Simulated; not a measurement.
All-electron atom: Hs II in [Rn] 5f14 6d5 7s2 (the NIST ground configuration).

Calculated with a radial shooting solver on a logarithmic mesh with Libxc functionals: scalar-relativistic Kohn-Sham, r2SCAN, spin-polarised, spherical densities, finite nucleus; open shells are filled with parallel spins first (spin-orbit coupling, left out, can overturn this in heavy ions); meta-GGA in the generalised Kohn-Sham scheme; Fermi nuclear charge, rms radius 5.97 fm (estimated from 0.836 A^(1/3) + 0.57 fm).

Energy parts (Ry):
| part | energy |
|---|---|
| total | -85060.6870 |
| kinetic | 109256.8468 |
| electron-nucleus | -223645.4127 |
| Hartree | 30599.7367 |
| exchange-correlation | -1271.8578 |

Orbitals (lengths in bohr, moments of r in powers of bohr; <r^-3> diverges for s and p1/2; r(90%) holds 90 % of the orbital's charge):
| orbital | occ. | eigenvalue (Ry) | r(90%) | <r^-3> |
|---|---|---|---|---|
| 1s down | 1 | -12811.62 | 0.0199 | - |
| 1s up | 1 | -12811.62 | 0.0199 | - |
| 2s up | 1 | -2565.515 | 0.0696 | - |
| 2s down | 1 | -2565.500 | 0.0696 | - |
| 2p up | 3 | -1976.603 | 0.0717 | 97510 |
| 2p down | 3 | -1976.589 | 0.0717 | 97510 |
| 3s up | 1 | -682.0350 | 0.169 | - |
| 3s down | 1 | -682.0333 | 0.169 | - |
| 3p up | 3 | -523.6274 | 0.185 | 25300 |
| 3p down | 3 | -523.6253 | 0.185 | 25300 |
| 3d up | 5 | -419.5139 | 0.175 | 2336 |
| 3d down | 5 | -419.5054 | 0.175 | 2336 |
| 4s up | 1 | -191.5541 | 0.350 | - |
| 4s down | 1 | -191.5446 | 0.350 | - |
| 4p up | 3 | -140.1059 | 0.391 | 7230 |
| 4p down | 3 | -140.0997 | 0.391 | 7229 |
| 4d up | 5 | -100.2645 | 0.413 | 626.9 |
| 4d down | 5 | -100.2554 | 0.413 | 626.8 |
| 4f up | 7 | -62.19601 | 0.408 | 146.3 |
| 4f down | 7 | -62.18627 | 0.408 | 146.3 |
| 5s up | 1 | -48.09737 | 0.688 | - |
| 5s down | 1 | -48.06656 | 0.688 | - |
| 5p up | 3 | -31.30973 | 0.794 | 1971 |
| 5p down | 3 | -31.28542 | 0.794 | 1969 |
| 5d up | 5 | -17.06127 | 0.920 | 149.2 |
| 5d down | 5 | -17.04188 | 0.919 | 149.1 |
| 6s up | 1 | -8.57918 | 1.46 | - |
| 6s down | 1 | -8.48134 | 1.44 | - |
| 6p up | 3 | -4.36275 | 1.87 | 344.8 |
| 6p down | 3 | -4.13591 | 1.83 | 364.8 |
| 5f up | 7 | -3.95274 | 1.23 | 23.31 |
| 5f down | 7 | -3.90661 | 1.21 | 23.57 |
| 7s up | 1 | -1.25251 | 3.64 | - |
| 6d up | 5 | -1.15957 | 2.90 | 13.79 |
| 7s down | 1 | -1.04367 | 3.96 | - |
| 6d down | 0 | -0.86382 | 3.11 | 13.43 |

The highest occupied level is 7s down at -14.200 eV. The spin density at the nucleus is 77.8 e/bohr^3 (1s 1.1, 2s -16.3, 3s 8.8, 4s 18.0, 5s 0.3, 6s -243.7, 7s 309.6). The density falls to 0.001 e/bohr^3 at r = 4.29 bohr. Spin moment in Bohr magnetons: 5. Summed over all electrons, <r^2> = 71.23 bohr^2, which gives a Langevin (diamagnetic) susceptibility term of -56.4 x 10^-6 cm^3/mol. The electron density at the nucleus is 2.82e+07 e/bohr^3 (large components only). For comparison, the ionisation energy in NIST's Atomic Spectra Database is 18.2 eV (semi-empirical). In exact Kohn-Sham theory the highest level is minus the ionisation energy, but local and semilocal functionals leave it too shallow, through self-interaction and a potential that decays too fast; potentials with the right tail come closer.

Run time: the calculation behind this took 0.32 s of wall time on one thread (processor not recorded).
